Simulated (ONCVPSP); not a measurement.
**How hard is this Cm (Z = 96) ONCV potential?**

* Element: Cm (Z = 96)
* Generator: ONCVPSP 4.0.1
* Type: optimised norm-conserving Vanderbilt (ONCV)
* Functional: PBE
* Relativity: scalar-relativistic
* Frozen core: [Rn]
* Valence charge: 10
* Reference configuration: 5f7 6d1 7s1.5 (charge +0.5)
* Partial waves: 7s: rc 3.20 bohr, ncon 3, nbas 6, qcut 1.9 1/bohr, 2 projectors, debl 2.5 Ha; p scattering state at 0.47 Ha: rc 2.85 bohr, ncon 4, nbas 8, qcut 2.8 1/bohr, 2 projectors, debl 0.75 Ha; 6d: rc 3.65 bohr, ncon 3, nbas 8, qcut 3.7 1/bohr, 3 projectors, debl 0.7 Ha; 5f: rc 1.60 bohr, ncon 5, nbas 10, qcut 11.4 1/bohr, 1 projector
* Local potential: polynomial inside 1.20 bohr (lpopt 3, dvloc0 2 Ha)
* Core correction: Teter function fitted to the true core (icmod 2), fcfact 0.35

Task: For each optimised wave give the share of its norm inside rc, the residual kinetic energy above qcut (Ha) and the cutoffs (Ha) for errors of 10, 1, 0.1 and 0.01 mHa per electron.

Result:

```json
{"wave": "7s", "norm inside rc": "0.389", "residual KE": "1.8e-03", "10 mHa": "1.2", "1 mHa": "2.3", "0.1 mHa": "8.1", "0.01 mHa": "14.1"}
{"wave": "s projector 2", "norm inside rc": "0.165", "residual KE": "3.1e-01", "10 mHa": "10.2", "1 mHa": "13.8", "0.1 mHa": "23.7", "0.01 mHa": "48.3"}
{"wave": "p projector 1", "norm inside rc": "0.153", "residual KE": "4.5e-03", "10 mHa": "2.0", "1 mHa": "19.2", "0.1 mHa": "25.8", "0.01 mHa": "35.2"}
{"wave": "p projector 2", "norm inside rc": "0.155", "residual KE": "2.1e-03", "10 mHa": "3.3", "1 mHa": "6.4", "0.1 mHa": "31.8", "0.01 mHa": "39.8"}
{"wave": "6d", "norm inside rc": "0.753", "residual KE": "1.9e-06", "10 mHa": "3.5", "1 mHa": "4.7", "0.1 mHa": "5.5", "0.01 mHa": "6.6"}
{"wave": "d projector 2", "norm inside rc": "0.183", "residual KE": "1.0e-05", "10 mHa": "3.8", "1 mHa": "5.0", "0.1 mHa": "6.0", "0.01 mHa": "7.5"}
{"wave": "d projector 3", "norm inside rc": "0.221", "residual KE": "6.1e-05", "10 mHa": "4.5", "1 mHa": "5.7", "0.1 mHa": "7.0", "0.01 mHa": "8.8"}
{"wave": "5f", "norm inside rc": "0.797", "residual KE": "1.9e-06", "10 mHa": "43.1", "1 mHa": "50.8", "0.1 mHa": "56.7", "0.01 mHa": "61.7"}
```

The occupied waves need 51 Ha and 57 Ha for 1 and 0.1 mHa. Note: ghosts flagged at negative energy: s at -110.9 eV, p at -20.8 eV; GHOST(+) flagged for d at 47.5 eV, s at 47.9 eV, p at 103.5 eV. A true bound ghost makes a file unfit for plane-wave use. Its largest configuration-test error is -367 meV.

Run time: the ONCVPSP run behind this took 6.1 s on one thread (processor not recorded).
